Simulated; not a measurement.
Sn XIII, 38 electrons, occupied as [Kr] 4d2 (the NIST ground configuration). Calculated with a radial shooting solver on a logarithmic mesh with Libxc functionals: scalar-relativistic Kohn-Sham, SCAN, spin-polarised, spherical densities, finite nucleus; open shells are filled with parallel spins first (spin-orbit coupling, left out, can overturn this in heavy ions); meta-GGA in the generalised Kohn-Sham scheme; Fermi nuclear charge, rms radius 4.6519 fm.

Radial electron density D(r) = 4 pi r^2 rho(r):

| r (bohr) | D(r) (e/bohr) | spin D(r) |
|---|---|---|
| 0.002422 | 7.059 | -0.000110 |
| 0.003129 | 10.59 | -0.000165 |
| 0.004042 | 15.57 | -0.000241 |
| 0.005179 | 22.05 | -0.000341 |
| 0.00669 | 30.54 | -0.000469 |
| 0.008573 | 40.17 | -0.000616 |
| 0.01107 | 50.51 | -0.000775 |
| 0.01419 | 59.09 | -0.000915 |
| 0.01833 | 64.11 | -0.00101 |
| 0.02349 | 63.79 | -0.000926 |
| 0.03035 | 59.35 | -0.000126 |
| 0.0392 | 55.95 | 0.00352 |
| 0.05023 | 59.78 | 0.0164 |
| 0.06489 | 71.80 | 0.0565 |
| 0.08315 | 81.88 | 0.154 |
| 0.1074 | 78.01 | 0.354 |
| 0.1376 | 62.94 | 0.642 |
| 0.1778 | 55.76 | 0.904 |
| 0.2278 | 63.98 | 0.855 |
| 0.2943 | 65.47 | 0.372 |
| 0.3802 | 44.26 | -0.0257 |
| 0.4872 | 23.04 | 0.563 |
| 0.6293 | 18.20 | 2.09 |
| 0.8064 | 16.93 | 2.94 |
| 1.042 | 9.046 | 2.07 |
| 1.335 | 2.424 | 0.749 |
| 1.724 | 0.2697 | 0.118 |
| 2.21 | 0.01267 | 0.00773 |
| 2.854 | 0.0001707 | 0.000135 |

D(r) has 4 maxima, at r = 0.0203, 0.0894, 0.265, 0.687 bohr, and minima at 0.0398, 0.172, 0.614 bohr, inside which lie 1.99, 11.08, 29.48 electrons.

Run time: the calculation behind this took 0.2 s (wall time) on one thread (processor not recorded).
